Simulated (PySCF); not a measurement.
C4H16Ga2N2, neutral, multiplicity 1. Atoms are numbered in the order given.

```xyz
24

Ga     0.0000     0.0000     1.4886
Ga     0.0000     0.0000    -1.4886
N      1.3960     0.0000     0.0000
H      2.0070    -0.8181     0.0000
H      2.0070     0.8181     0.0000
C      0.0000     1.7843     2.3631
H     -0.8884     1.9204     3.0014
H      0.0000     2.5908     1.6107
H      0.8884     1.9204     3.0014
C      0.0000    -1.7843     2.3631
H     -0.8884    -1.9204     3.0014
H      0.8884    -1.9204     3.0014
H      0.0000    -2.5908     1.6107
N     -1.3960     0.0000     0.0000
H     -2.0070    -0.8181     0.0000
H     -2.0070     0.8181     0.0000
C      0.0000     1.7843    -2.3631
H     -0.8884     1.9204    -3.0014
H      0.8884     1.9204    -3.0014
H      0.0000     2.5908    -1.6107
C      0.0000    -1.7843    -2.3631
H     -0.8884    -1.9204    -3.0014
H      0.0000    -2.5908    -1.6107
H      0.8884    -1.9204    -3.0014
```

The structure is a stationary point at B3LYP-D3(BJ)/def2-SVP. The isomer is the one that the SMILES or the coordinates give; other isomers of the formula were not compared. Other conformers were not sampled.

All values below come from TDA-LC-ωPBE/def2-SVP (PySCF).

Vertical excitations. Gas-phase values at a fixed geometry. State labels are in the subgroup D2h.

**Question.** Give excitation energies, oscillator strengths and character. (Estimate from the structure and the level; the computed values follow.)

**Answer.** 
```tsv
state	symmetry	energy (eV)	λ (nm)	f	main pairs
S1	B2g	7.81	159	0.000	HOMO→LUMO+1 83 %
S2	B1u	8.09	153	0.327	HOMO→LUMO 75 %
S3	B1g	8.21	151	0.000	HOMO−1→LUMO+1 79 %, HOMO−2→LUMO+5 15 %
S4	Au	8.25	150	0.000	HOMO−2→LUMO+1 78 %, HOMO−1→LUMO+5 16 %
S5	B3g	8.30	149	0.000	HOMO−2→LUMO 61 %, HOMO−1→LUMO+2 26 %
S6	B2u	8.35	148	0.397	HOMO−1→LUMO 66 %, HOMO−2→LUMO+2 25 %
T1	B2g	7.43	167	0	HOMO→LUMO+1 76 %, HOMO−3→LUMO 13 %
T2	B1u	7.48	166	0	HOMO→LUMO 63 %, HOMO−3→LUMO+1 19 %
```
Triplets are in the Tamm–Dancoff approximation.
